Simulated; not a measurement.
Reaction (redistribution): `C=NB(N)O` + `C[CH2][AlH][CH3]` → `CB(N)O` + `C=[N][AlH][CH2]C`

Program: an electronic-structure code. Geometries: PBE0-D4/def2-TZVP. ΔE: electronic, gas phase. CCSD(T)/CBS is the MP2 limit (def2-TZVPP, def2-QZVPP) plus CCSD(T) − MP2 in def2-TZVPP, frozen cores. This one scheme is used for every species. Functionals use def2-TZVPP. Each species was taken in one conformer, which may not be the lowest.

| level | ΔE (kJ/mol) |
| --- | --- |
| r2SCAN0-D4 | -39.7 |
| BHLYP | -41.4 |

**Question.** What does CCSD(T)/CBS give? (Best estimate.)

**Answer.** Computed: -38.7 kJ/mol. The listed levels differ from it by -1.0, -2.7 kJ/mol.

Largest T1 diagnostic among the species: 0.012.

Leaving LDA and LC-ωPBE aside and taking each functional with its dispersion term where it has one, the values, not all of them listed here, spread over 6.2 kJ/mol, from B97M-V to revPBE-D4.

CCSD(T)/CBS has its own doubt, a few kJ/mol and more with outer-core shells, so smaller differences from it don't rank the levels.

Wall times of runs on species here: PBE0-D4/def2-TZVP vibrational analysis (4 runs), 1.9 to 3.2 min each. They ran on 2 to 4 threads of various AMD EPYC, Arm Neoverse and Intel Xeon processors (where recorded). Some shared hosts; development build.
